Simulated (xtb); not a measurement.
C₆H₄Cl, charge +1, singlet, geometry from GFN2-xTB (a state made from the parent by changing its charge); xtb with GFN2-xTB.

The xtb input:
```
$ xtb mol.xyz --gfn 2 --chrg 1 --hess --json

# file mol.xyz
11

Cl     1.93825069     1.04882747     0.02645322
C      0.45458217     0.24089651     0.00614659
C      0.46445102    -1.19249117    -0.00999275
C     -0.76461497    -1.66688391    -0.02461017
C     -2.01873151    -1.25018804    -0.02933668
C     -1.96135740     0.16892572    -0.01285265
C     -0.78457867     0.88006295     0.00404910
H      1.38960991    -1.74343539    -0.00926089
H     -2.94210276    -1.79994508    -0.04250556
H     -2.92020087     0.67064053    -0.01439491
H     -0.81607190     1.96074060     0.01603603
```

It wrote (shortened):

```
   ID    Z sym.   atoms
    1   17 Cl     1
    2    6 C      2-7
    3    1 H      8-11

           -------------------------------------------------
          |                Calculation Setup                |
           -------------------------------------------------

           -------------------------------------------------
          |                 G F N 2 - x T B                 |
           -------------------------------------------------

          ...................................................
          :                      SETUP                      :
          :.................................................:
          :  # basis functions                  38          :
          :  # atomic orbitals                  37          :
          :  # shells                           19          :
          :  # electrons                        34          :
          :  max. iterations                   250          :
          :  Hamiltonian                  GFN2-xTB          :
          :  restarted?                      false          :
          :  GBSA solvation                  false          :
          :  PC potential                    false          :
          :  electronic temp.          300.0000000     K    :
          :  accuracy                    1.0000000          :
          :  -> integral cutoff          0.2500000E+02      :
          :  -> integral neglect         0.1000000E-07      :
          :  -> SCF convergence          0.1000000E-05 Eh   :
          :  -> wf. convergence          0.1000000E-03 e    :
          :  Broyden damping             0.4000000          :
          :  net charge                          1          :
          :  unpaired electrons                  0          :
          ...................................................

 iter      E             dE          RMSdq      gap      omega  full diag
   1    -19.1304564 -0.191305E+02  0.691E+00    1.92       0.0  T
   2    -19.0979226  0.325338E-01  0.414E+00    0.54       1.0  T
   3    -19.0620350  0.358876E-01  0.390E+00    2.81       1.0  T
   4    -19.1777474 -0.115712E+00  0.108E+00    1.48       1.0  T
   5    -19.1824306 -0.468316E-02  0.664E-01    1.49       1.0  T
   6    -19.1842551 -0.182458E-02  0.403E-01    1.35       1.0  T
   7    -19.1843448 -0.896984E-04  0.313E-01    1.35       1.0  T
   8    -19.1848348 -0.489970E-03  0.130E-01    1.27       1.0  T
   9    -19.1848857 -0.508481E-04  0.112E-01    1.23       1.0  T
  10    -19.1848652  0.204821E-04  0.124E-01    1.22       1.0  T
  11    -19.1849479 -0.826860E-04  0.378E-02    1.25       1.0  T
  12    -19.1849557 -0.786045E-05  0.441E-03    1.26       6.8  T
  13    -19.1849554  0.337023E-06  0.882E-03    1.26       3.4  T
  14    -19.1849558 -0.385670E-06  0.241E-03    1.26      12.5  T
  15    -19.1849558 -0.985040E-08  0.158E-03    1.26      19.1  T
  16    -19.1849558 -0.145046E-07  0.571E-04    1.26      52.8  T
  17    -19.1849558 -0.207141E-08  0.148E-04    1.26     203.9  T

   *** convergence criteria satisfied after 17 iterations ***

         :::::::::::::::::::::::::::::::::::::::::::::::::::::
         ::                     SUMMARY                     ::
         :::::::::::::::::::::::::::::::::::::::::::::::::::::
         :: total energy             -18.875847504397 Eh    ::
         :: gradient norm              0.000050940683 Eh/a0 ::
         :: HOMO-LUMO gap              1.261946585057 eV    ::
         ::.................................................::
         :: SCC energy               -19.184949708418 Eh    ::
         :: -> isotropic ES            0.107011045801 Eh    ::
         :: -> anisotropic ES         -0.023993173015 Eh    ::
         :: -> anisotropic XC          0.011242681995 Eh    ::
         :: -> dispersion             -0.008072694396 Eh    ::
         :: repulsion energy           0.309102204021 Eh    ::
         :: add. restraining           0.000000000000 Eh    ::
[...]
  25: 33.61  26: 12.83  27: 21.71  28: 40.47  29:133.85  30: 58.24  31: 77.11  32:112.49
  33:146.11
 Raman intensities (Ä⁴*amu⁻¹)
   1:  0.00   2:  0.00   3:  0.00   4:  0.00   5:  0.00   6:  0.00   7:  0.00   8:  0.00
   9:  0.00  10:  0.00  11:  0.00  12:  0.00  13:  0.00  14:  0.00  15:  0.00  16:  0.00
  17:  0.00  18:  0.00  19:  0.00  20:  0.00  21:  0.00  22:  0.00  23:  0.00  24:  0.00
  25:  0.00  26:  0.00  27:  0.00  28:  0.00  29:  0.00  30:  0.00  31:  0.00  32:  0.00
  33:  0.00
 output can be read by thermo (or use thermo option).
 writing <g98.out> molden fake output.
 recommended (thermochemical) frequency scaling factor: 1.0
           -------------------------------------------------
          |             Thermodynamic Functions             |
           -------------------------------------------------

cs  symmetry found (for desy threshold:  0.10E+00) used in thermo

          ...................................................
          :                      SETUP                      :
          :.................................................:
          :  # frequencies                          27      :
          :  # imaginary freq.                       0      :
          :  linear?                             false      :
          :  only rotor calc.                    false      :
          :  symmetry                               cs      :
          :  rotational number                       1      :
          :  scaling factor                  1.0000000      :
          :  rotor cutoff                   50.0000000 cm⁻¹ :
          :  imag. cutoff                  -20.0000000 cm⁻¹ :
          :.................................................:

    mode    ω/cm⁻¹     T·S(HO)/kcal·mol⁻¹    T·S(FR)/kcal·mol⁻¹   T·S(vib)
   ------------------------------------------------------------------------
       1    173.12    -0.71596 ( 99.31%)    -0.68852 (  0.69%)    -0.71577
       2    291.45    -0.43695 ( 99.91%)    -0.53426 (  0.09%)    -0.43704
   ------------------------------------------------------------------------

   temp. (K)  partition function   enthalpy   heat capacity  entropy
                                   cal/mol     cal/K/mol   cal/K/mol   J/K/mol
 298.15  VIB   5.53                 1965.092     16.796      9.990
         ROT  0.239E+06              888.752      2.981     27.591
         INT  0.132E+07             2853.845     19.777     37.581
         TR   0.114E+28             1481.254      4.968     40.026
         TOT                        4335.0985    24.7449    77.6065   324.7058

       T/K    H(0)-H(T)+PV         H(T)/Eh          T*S/Eh         G(T)/Eh
   ------------------------------------------------------------------------
    298.15    0.690842E-02    0.800049E-01    0.368734E-01    0.431315E-01
   ------------------------------------------------------------------------

         :::::::::::::::::::::::::::::::::::::::::::::::::::::
         ::                  THERMODYNAMIC                  ::
         :::::::::::::::::::::::::::::::::::::::::::::::::::::
         :: total free energy         -18.832716009709 Eh   ::
         ::.................................................::
         :: total energy              -18.875847504588 Eh   ::
         :: zero point energy           0.073096451384 Eh   ::
         :: G(RRHO) w/o ZPVE           -0.029964956505 Eh   ::
         :: G(RRHO) contrib.            0.043131494879 Eh   ::
         :::::::::::::::::::::::::::::::::::::::::::::::::::::

           -------------------------------------------------
          | TOTAL ENERGY              -18.875847504588 Eh   |
          | TOTAL ENTHALPY            -18.795842634077 Eh   |
          | TOTAL FREE ENERGY         -18.832716009709 Eh   |
          | GRADIENT NORM               0.000050515405 Eh/α |
          | HOMO-LUMO GAP               1.261930748732 eV   |
           -------------------------------------------------

normal termination of xtb
```
